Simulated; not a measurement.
The numbers below are computed, except where a source is named.
W II, configuration [Xe] 4f14 5d4 5f1 (not the ground configuration).

Level of theory: scalar-relativistic Kohn-Sham, BP86, spin-unpolarised, spherical densities, finite nucleus; Fermi nuclear charge, rms radius 5.3658 fm (a radial shooting solver on a logarithmic mesh with Libxc functionals).

Energy parts (hartree):
total: -16141.2020
kinetic: 17778.7383
electron-nucleus: -39868.6319
Hartree: 6272.9954
exchange-correlation: -324.3037

Orbitals (lengths in bohr, moments of r in powers of bohr; <r^-3> diverges for s and p1/2; r(90%) holds 90 % of the orbital's charge):
| orbital | occ. | eigenvalue (hartree) | <1/r> | r(90%) | <r^4> | <r^-3> |
|---|---|---|---|---|---|---|
| 1s | 2 | -2553.770 | 87.05 | 0.0334 | 5.818e-07 | - |
| 2s | 2 | -441.1765 | 20.36 | 0.120 | 0.00008752 | - |
| 2p | 6 | -385.9913 | 18.45 | 0.113 | 0.00006871 | 19760 |
| 3s | 2 | -101.9665 | 7.538 | 0.295 | 0.003217 | - |
| 3p | 6 | -85.61504 | 6.961 | 0.301 | 0.003461 | 4405 |
| 3d | 10 | -66.77411 | 6.577 | 0.283 | 0.002676 | 565.9 |
| 4s | 2 | -21.40094 | 3.204 | 0.645 | 0.07552 | - |
| 4p | 6 | -16.03534 | 2.911 | 0.695 | 0.1007 | 1023 |
| 4d | 10 | -9.22599 | 2.590 | 0.766 | 0.1482 | 112.5 |
| 5s | 2 | -3.36839 | 1.253 | 1.53 | 2.414 | - |
| 5p | 6 | -2.05126 | 1.052 | 1.82 | 4.786 | 147.2 |
| 4f | 14 | -1.68440 | 2.085 | 1.01 | 0.5135 | 19.09 |
| 5d | 4 | -0.60345 | 0.6885 | 2.92 | 31.42 | 7.609 |
| 6s | 0 | -0.58398 | 0.4520 | 4.06 | 117.2 | - |
| 6p | 0 | -0.35642 | 0.3480 | 5.35 | 347.4 | 15.38 |
| 5f | 1 | -0.09402 | 0.1369 | 12.1 | 9021 | 0.01141 |

The highest occupied level is 5f at -2.558 eV. The configuration is held as typed, so some empty levels lie below it. Summed over all electrons, <r^2> = 120.5 bohr^2, which gives a Langevin (diamagnetic) susceptibility term of -95.4 x 10^-6 cm^3/mol. The electron density at the nucleus is 1.517e+06 e/bohr^3 (large components only).

The calculation behind this took 0.21 s (wall time) on one thread (processor not recorded).
